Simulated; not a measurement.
Harmonic frequencies (cm⁻¹) at PBE0-D4/def2-TZVP from the program: 59, 84, 107, 144, 189, 245, 308, 551, 613, 718, 767, 770, 799, 891, 937, 968, 1133, 1153, 1178, 1183, 1216, 1420, 1482, 1495, 1498, 2187, 2211, 2706, 3014, 3068, 3076, 3122, 3124.

Each molecule was computed in one conformer, which needn't be the lowest.

Question: Which molecule is it?
A. `OCSC[SiH3]`
B. `[SiH3]OCCS`
C. `CO[SiH2]CS`
D. `CSC[SiH2]O`

Answer: C.

Wall-clock times of runs on species here: PBE0-D4/def2-TZVP vibrational analysis (4 runs), 2.7 to 4.7 min each. They ran on 4 threads of Intel Xeon Platinum 8488C (where recorded). Some shared hosts; development build.
